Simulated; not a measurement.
Program: an electronic-structure code. Geometries: PBE0-D4/def2-TZVP. ΔE: electronic, gas phase. CCSD(T)/CBS adds triple-zeta CCSD(T) − MP2 to the extrapolated MP2 energy (def2 sets, frozen cores). This one scheme is used for every species. Functionals use def2-TZVPP. Each species was taken in one conformer, which may not be the lowest.

Reaction (formal exchange of groups at the Si–C bond): `COC[SiH2]P` + `[AlH2][Cl]` → `P[SiH2][AlH][Cl]` + dimethyl ether

`COC[SiH2]P`:

```xyz
14

C     0.623   -2.116   -1.447
O    -0.121   -1.453   -0.459
C     0.336   -0.143   -0.229
Si   -0.728    0.651    1.115
P     0.069    2.738    1.454
H     0.564   -1.592   -2.411
H     1.681   -2.199   -1.162
H     0.205   -3.116   -1.559
H     1.391   -0.139    0.089
H     0.286    0.461   -1.150
H    -0.574   -0.093    2.392
H    -2.157    0.629    0.709
H    -0.589    3.285    0.319
H    -0.986    3.086    2.339
```

`[AlH2][Cl]`:

Z-matrix (Å, degrees):
```
Al
Cl 1 2.097
H 1 1.575 2 117.5
H 1 1.575 2 117.5 3 -180.0
```

`P[SiH2][AlH][Cl]`:

```xyz
9

P     0.248   -0.889    1.924
Si   -0.826   -0.721   -0.073
Al    0.327    0.932   -1.433
Cl    0.015    2.937   -0.870
H     1.543   -1.020    1.352
H     0.377    0.516    2.101
H    -0.839   -2.090   -0.660
H    -2.231   -0.338    0.238
H     1.386    0.674   -2.579
```

`COC`:

Z-matrix (Å, degrees):
```
C
O 1 1.399
H 1 1.090 2 107.7
H 1 1.100 2 111.6 3 119.4
H 1 1.100 2 111.6 3 -119.4
C 2 1.399 1 112.1 3 -180.0
H 6 1.100 2 111.6 1 60.6
H 6 1.090 2 107.7 1 -179.9
H 6 1.100 2 111.6 1 -60.5
```

Is it downhill or uphill in electronic energy at CCSD(T)/CBS, and by how much? (An estimate is asked.)

The program gave: Downhill: ΔE = -0.29 eV.

What do these levels give: PBE-D4, PBE, r2SCAN, MP2/def2-TZVPP, HF/def2-QZVPP, MP2/CBS(def2)? (Best estimate.)

The program gave: PBE-D4 -0.43, PBE -0.43, r2SCAN -0.35, MP2/def2-TZVPP -0.23, HF/def2-QZVPP -0.22, MP2/CBS(def2) -0.23 eV.

Largest T1 diagnostic among the species: 0.013.

From PBE to PBE0 (25 % exact exchange), in def2-TZVPP and without D4, ΔE moves by +0.03 eV.

Wall times of runs on species here (4 to 14 atoms): PBE-D4/def2-TZVPP single point (4 runs), 0.5 to 2.5 s each on 2 to 4 threads; PBE0-D4/def2-TZVPP single point (4 runs), 0.5 to 3.3 s each on 2 to 4 threads; CCSD(T)/def2-QZVPP single point, 4.3 s on 4 threads; PBE0-D4/def2-TZVP relaxation (4 runs), 1.8 to 32 s each on 2 to 4 threads; CCSD(T)/def2-TZVPP single point (4 runs), 0.85 s to 6.6 min each on 2 to 4 threads; PBE0-D4/def2-TZVP vibrational analysis (3 runs), 2.9 to 72 s each on 2 to 4 threads. They ran on various AMD EPYC, Arm Neoverse and Intel Xeon processors. The hosts were shared, and the program was a development build.
